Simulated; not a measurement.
Gas-phase electronic energies from the program, PBE0-D4/def2-TZVP geometries. CCSD(T)/CBS adds triple-zeta CCSD(T) − MP2 to the extrapolated MP2 energy (def2 sets, frozen cores). This one scheme is used for every species. def2 core potentials past Kr. For Mo outer-core shells are correlated without core-valence functions, which leaves a few kJ/mol of doubt a bond. One conformer a species, not always the lowest.

Reaction (ligand exchange at a Mo–N bond): `C[N]=[Mo]([NH2])(=[O])[N](C)C` + NH₃ → `C[N]=[Mo]([NH2])([NH2])=[O]` + dimethylamine

`C[N]=[Mo]([NH2])(=[O])[N](C)C`:

Z-matrix (Å, degrees):
```
Mo
O 1 1.695
N 1 1.737 2 114.2
N 1 1.951 2 110.1 3 119.4
N 1 1.936 2 109.3 3 -118.3
C 1 2.922 2 89.8 3 -135.3
C 3 1.421 1 150.3 2 1.7
H 4 1.009 1 123.1 2 33.8
H 4 1.007 1 125.1 2 -137.8
C 5 1.440 1 127.8 2 140.7
H 6 1.099 1 127.4 2 68.1
H 6 1.092 1 75.9 2 -33.4
H 6 1.099 1 121.0 2 -136.2
H 7 1.096 3 110.0 1 -121.8
H 7 1.096 3 110.0 1 120.2
H 7 1.096 3 112.4 1 -0.9
H 10 1.089 5 110.4 1 -5.7
H 10 1.099 5 110.8 1 -126.1
H 10 1.099 5 111.2 1 114.5
```

NH₃:

Z-matrix (Å, degrees):
```
N
H 1 1.013
H 1 1.013 2 107.1
H 1 1.013 2 107.1 3 -114.5
```

`C[N]=[Mo]([NH2])([NH2])=[O]`:

```xyz
13

C     0.869    0.229    2.154
N     0.486   -0.056    0.816
Mo   -0.530    0.217   -0.560
N     0.663    0.773   -1.991
N    -1.389   -1.489   -0.923
O    -1.705    1.404   -0.303
H     1.913    0.559    2.182
H     0.795   -0.678    2.765
H     0.245    1.006    2.608
H     0.348    1.295   -2.794
H     1.666    0.683   -1.978
H    -1.109   -2.375   -0.535
H    -2.251   -1.568   -1.442
```

`CNC`:

```xyz
10

C    -0.046   -0.392   -1.142
N     0.460   -0.500    0.207
C     0.053    0.603    1.046
H     0.240   -1.274   -1.719
H     0.400    0.480   -1.630
H    -1.142   -0.279   -1.203
H     0.159   -1.373    0.618
H     0.504    1.528    0.676
H     0.411    0.447    2.066
H    -1.039    0.761    1.082
```

```json
{"species": "`C[N]=[Mo]([NH2])(=[O])[N](C)C`", "CCSD(T)/CBS(def2) energy (Eh)": "-428.28767"}
{"species": "NH₃", "CCSD(T)/CBS(def2) energy (Eh)": "-56.50880"}
{"species": "`C[N]=[Mo]([NH2])([NH2])=[O]`", "CCSD(T)/CBS(def2) energy (Eh)": "-349.78533"}
{"species": "`CNC`", "CCSD(T)/CBS(def2) energy (Eh)": "-135.00321"}
```

Work out ΔE.

ΔE = (-349.78533) + (-135.00321) − (-428.28767) − (-56.50880) = 0.00793 Eh = +5.0 kcal/mol.

Largest T1 diagnostic among the species: 0.022, so the coupled-cluster value is less sure than usual.

From r2SCAN to r2SCAN0 (25 % exact exchange), in def2-TZVPP and without D4, ΔE moves by −0.9 kcal/mol. In def2-TZVPP, CCSD(T) changes the Hartree–Fock value by +6.9 kcal/mol (the triples alone add +1.6 kcal/mol) and MP2 changes it by +9.0 kcal/mol.

Wall-clock times of runs on species here (4 to 19 atoms): PBE0-D4/def2-TZVPP single point (4 runs), 0.46 to 5.5 s each on 2 to 8 threads, plus one NVIDIA H100 GPU for one of the runs; PBE0-D4/def2-TZVP relaxation (4 runs), 2.4 to 43 s each on 2 to 8 threads, plus one NVIDIA H100 GPU for one of the runs; CCSD(T)/def2-TZVPP single point (4 runs), 1.6 s to 6.9 min each on 2 to 8 threads, plus one NVIDIA H100 GPU for one of the runs; PBE0-D4/def2-TZVP vibrational analysis (3 runs), 7.5 s to 2.2 min each on 2 to 8 threads. They ran on AMD EPYC 7B13 or AMD EPYC 7R13 (where recorded). Some hosts and some GPUs were shared, and the program was a development build.
